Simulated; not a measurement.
All-electron atom: Th3+ in [Rn] 7s1 (not the ground configuration). Calculated with a radial shooting solver on a logarithmic mesh with Libxc functionals: Dirac Kohn-Sham, LDA (Slater exchange, Perdew-Wang correlation), spin-unpolarised, spherical densities, point nucleus.

Unscreened Slater integrals over Kohn-Sham orbitals (eV). Large and small components are both included.

\begin{tabular}{lr}
integral & value \\ \hline
F0(7s1/2,7s1/2) & 7.4191 \\
F0(7s1/2,6p3/2) & 8.7866 \\
G1(7s1/2,6p3/2) & 1.1527 \\
F0(7s1/2,6p1/2) & 8.9516 \\
G1(7s1/2,6p1/2) & 0.78096 \\
F0(7s1/2,6s1/2) & 9.0867 \\
G0(7s1/2,6s1/2) & 0.48562 \\
F0(6p3/2,6p3/2) & 12.971 \\
F2(6p3/2,6p3/2) & 7.1280 \\
F0(6p3/2,6p1/2) & 13.649 \\
G2(6p3/2,6p1/2) & 7.1314 \\
F0(6p3/2,6s1/2) & 14.191 \\
G1(6p3/2,6s1/2) & 8.5396 \\
F0(6p1/2,6p1/2) & 14.505 \\
F0(6p1/2,6s1/2) & 15.208 \\
G1(6p1/2,6s1/2) & 10.451 \\
F0(6s1/2,6s1/2) & 16.062 \\
\end{tabular}

The run behind this needed 0.25 s on one thread (processor not recorded).
